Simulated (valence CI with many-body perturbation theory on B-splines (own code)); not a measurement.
## E1 transitions of Ds XXVIII

Method: relativistic CI+MBPT: five valence electrons over a frozen Dirac-Fock core [Xe] 4f14 5d10, radial functions for each j: 7 s, 7 p, 7 d, 7 f, 4 g, 2 h, with the one-electron correlation potential Σ1 (screened to all orders), the two-electron term Σ2, the three-electron term Σ3, Breit, model QED; selected single and double excitations, second order for the rest, scaled by the run's own slope (own B-spline code, finite nucleus).

No measured spectrum was set against this ion. As an estimate, large intervals hold to a few tenths of a per cent, small ones and those within an open d or f shell to about a per cent. Among the levels kept, up to 960 cm⁻¹ of a level comes from second order outside the variational space, and about a tenth of that is noise between levels of different J, which matters for small intervals. The start configuration was taken from a lighter ion of the sequence.

Lines 151 to 200 of 542 in falling wavelength, among levels below 23.744 eV, chosen from the strongest by gf and those to the six lowest levels. Wavelengths and rates use the calculated energies. Electric multipoles are in the length gauge, E1 and E2 with the static RPA response of the core. Weak lines are less certain than strong ones. Lines between different terms over intervals too small for the method are left out, as are lines whose strength nearly cancels. Where a level lies close to another of its J and parity, the split of strength between their lines is uncertain. The highest levels of a list are the least certain.

Levels are named by their leading jj configuration (3d3/2^4 stands for four electrons in 3d with j = 3/2), which in mixed levels can hold well under half, so a name can repeat and another be missing. Letters in brackets count levels of one name in rising energy.

```
λ vac (nm)                            Upper                            Lower   A (s⁻¹)  S (a.u.)
     227.2      (5f5/2^3 5f7/2^2) J=7/2 [g]   (5f5/2^2 5f7/2^2 6s) J=9/2 [c]  5.02e+03  2.33e-04
     225.6  (5f5/2^2 5f7/2^2 6s) J=15/2 [e]  (5f5/2 5f7/2^2 6s^2) J=13/2 [a]  5.77e+03  5.24e-04
     225.1     (5f5/2^3 5f7/2^2) J=13/2 [c]  (5f5/2^2 5f7/2^2 6s) J=11/2 [b]  1.73e+03  1.36e-04
     223.6    (5f5/2^3 5f7/2 6s) J=11/2 [d]      (5f5/2^2 5f7/2 6s^2) J=13/2  2.61e+03  1.73e-04
     223.6     (5f5/2^3 5f7/2^2) J=13/2 [b]  (5f5/2^2 5f7/2^2 6s) J=11/2 [a]  1.71e+03  1.32e-04
     223.1    (5f5/2 5f7/2^3 6s) J=15/2 [b]     (5f5/2^3 5f7/2^2) J=17/2 [a]  3.15e+03  2.77e-04
     222.9     (5f5/2^3 5f7/2^2) J=11/2 [f]     (5f5/2^3 5f7/2 6s) J=9/2 [f]  2.29e+03  1.50e-04
     221.2       (5f5/2^4 5f7/2) J=11/2 [a]     (5f5/2^3 5f7/2 6s) J=9/2 [a]  6.75e+03  4.33e-04
     220.4      (5f5/2^3 5f7/2^2) J=5/2 [a]     (5f5/2^3 5f7/2 6s) J=5/2 [d]  7.49e+03  2.37e-04
     219.0   (5f5/2^2 5f7/2^2 6s) J=5/2 [i]       (5f5/2 5f7/2^2 6s^2) J=7/2  1.41e+04  4.39e-04
     218.4  (5f5/2^2 5f7/2^2 6s) J=15/2 [f]     (5f5/2^3 5f7/2^2) J=15/2 [a]  2.05e+03  1.69e-04
     218.3  (5f5/2^2 5f7/2^2 6s) J=11/2 [j]   (5f5/2 5f7/2^2 6s^2) J=9/2 [a]  7.31e+03  4.50e-04
     218.2      (5f5/2^3 5f7/2^2) J=5/2 [e]     (5f5/2^3 5f7/2 6s) J=3/2 [e]  7.85e+03  2.41e-04
     217.8   (5f5/2^2 5f7/2^2 6s) J=7/2 [d]   (5f5/2^2 5f7/2 6s^2) J=5/2 [b]  4.01e+03  1.63e-04
     216.5  (5f5/2^2 5f7/2^2 6s) J=13/2 [d]           (5f5/2^4 5f7/2) J=13/2  3.75e+03  2.63e-04
     215.7   (5f5/2 5f7/2^2 6s^2) J=9/2 [c]  (5f5/2^2 5f7/2^2 6s) J=11/2 [d]  2.77e+03  1.37e-04
     214.2        (5f5/2^4 5f7/2) J=5/2 [b]     (5f5/2^3 5f7/2 6s) J=5/2 [b]  2.35e+04  6.83e-04
     213.9   (5f5/2^2 5f7/2^2 6s) J=5/2 [a]        (5f5/2^4 5f7/2) J=3/2 [a]  4.25e+03  1.23e-04
     213.1      (5f5/2 5f7/2^2 6s^2) J=17/2  (5f5/2^2 5f7/2^2 6s) J=17/2 [a]  3.91e+03  3.36e-04
     212.7   (5f5/2^2 5f7/2^2 6s) J=9/2 [j]       (5f5/2 5f7/2^2 6s^2) J=7/2  5.04e+03  2.39e-04
     212.7   (5f5/2^2 5f7/2^2 6s) J=9/2 [g]   (5f5/2^2 5f7/2 6s^2) J=9/2 [b]  2.71e+03  1.29e-04
     212.1     (5f5/2^3 5f7/2^2) J=13/2 [c]  (5f5/2^2 5f7/2^2 6s) J=11/2 [a]  4.42e+03  2.91e-04
     211.4         (5f5/2 5f7/2^3 6s) J=9/2   (5f5/2^2 5f7/2 6s^2) J=7/2 [c]  5.49e+03  2.56e-04
     210.8      (5f5/2^3 5f7/2^2) J=7/2 [f]   (5f5/2^2 5f7/2^2 6s) J=9/2 [b]  3.97e+03  1.47e-04
     209.9  (5f5/2^2 5f7/2^2 6s) J=11/2 [d]        (5f5/2^4 5f7/2) J=9/2 [a]  2.29e+03  1.25e-04
     206.0      (5f5/2 5f7/2^2 6s^2) J=11/2     (5f5/2^3 5f7/2 6s) J=9/2 [c]  2.96e+03  1.53e-04
     205.5  (5f5/2^2 5f7/2^2 6s) J=13/2 [h]     (5f5/2^3 5f7/2^2) J=15/2 [a]  5.82e+03  3.49e-04
     205.1     (5f5/2^3 5f7/2^2) J=11/2 [a]    (5f5/2^3 5f7/2 6s) J=11/2 [c]  6.61e+03  3.38e-04
     204.5   (5f5/2^2 5f7/2^2 6s) J=9/2 [f]        (5f5/2^4 5f7/2) J=7/2 [b]  4.66e+03  1.97e-04
     204.1     (5f5/2^3 5f7/2^2) J=13/2 [b]  (5f5/2^2 5f7/2^2 6s) J=13/2 [a]  3.60e+03  2.12e-04
     203.2   (5f5/2^2 5f7/2^2 6s) J=5/2 [a]        (5f5/2^4 5f7/2) J=5/2 [a]  5.37e+03  1.33e-04
     203.0  (5f5/2^2 5f7/2^2 6s) J=17/2 [b]           (5f5/2^4 5f7/2) J=15/2  2.03e+03  1.51e-04
     203.0     (5f5/2^3 5f7/2^2) J=11/2 [f]   (5f5/2^2 5f7/2^2 6s) J=9/2 [b]  2.57e+03  1.28e-04
     199.1   (5f5/2 5f7/2^2 6s^2) J=9/2 [b]     (5f5/2^3 5f7/2 6s) J=7/2 [d]  5.43e+03  2.11e-04
     198.7  (5f5/2^2 5f7/2^2 6s) J=11/2 [g]        (5f5/2^4 5f7/2) J=9/2 [b]  9.06e+03  4.21e-04
     198.2     (5f5/2^3 5f7/2 6s) J=5/2 [f]   (5f5/2^2 5f7/2 6s^2) J=7/2 [a]  9.44e+03  2.18e-04
     194.5     (5f5/2^3 5f7/2^2) J=11/2 [c]  (5f5/2^2 5f7/2^2 6s) J=13/2 [a]  2.57e+03  1.12e-04
     193.2         (5f5/2 5f7/2^3 6s) J=9/2   (5f5/2 5f7/2^2 6s^2) J=9/2 [a]  4.04e+03  1.44e-04
     189.6        (5f5/2^4 5f7/2) J=5/2 [a]               (5f5/2^4 6s) J=3/2  3.18e+03  6.43e-05
     189.0   (5f5/2^2 5f7/2^2 6s) J=7/2 [c]        (5f5/2^4 5f7/2) J=9/2 [a]  7.65e+03  2.04e-04
     188.2  (5f5/2^2 5f7/2^2 6s) J=11/2 [f]           (5f5/2^4 5f7/2) J=13/2  4.75e+03  1.88e-04
     188.1  (5f5/2^2 5f7/2^2 6s) J=13/2 [d]       (5f5/2^4 5f7/2) J=11/2 [a]  9.87e+03  4.54e-04
     186.9   (5f5/2^2 5f7/2^2 6s) J=5/2 [c]   (5f5/2^2 5f7/2 6s^2) J=7/2 [a]  8.84e+03  1.71e-04
     186.8     (5f5/2^3 5f7/2 6s) J=7/2 [c]                  (5f5/2^5) J=5/2  5.91e+03  1.52e-04
     186.5      (5f5/2^3 5f7/2^2) J=7/2 [c]     (5f5/2^3 5f7/2 6s) J=9/2 [e]  9.42e+03  2.41e-04
     185.7     (5f5/2^3 5f7/2 6s) J=7/2 [d]             (5f5/2^3 6s^2) J=5/2  7.29e+03  1.84e-04
     185.4   (5f5/2^2 5f7/2 6s^2) J=7/2 [c]     (5f5/2^3 5f7/2 6s) J=5/2 [d]  6.90e+03  1.74e-04
     184.9     (5f5/2^3 5f7/2 6s) J=5/2 [d]             (5f5/2^3 6s^2) J=3/2  1.49e+04  2.79e-04
     184.7     (5f5/2^3 5f7/2^2) J=11/2 [d]     (5f5/2^3 5f7/2 6s) J=9/2 [e]  3.99e+03  1.49e-04
     183.8  (5f5/2^2 5f7/2^2 6s) J=15/2 [c]           (5f5/2^4 5f7/2) J=15/2  7.81e+03  3.83e-04
```

Timing: the calculation behind this took 23 min of wall time on one thread of Intel Xeon at 2.3 GHz. The host was shared with other jobs, which can slow a run.
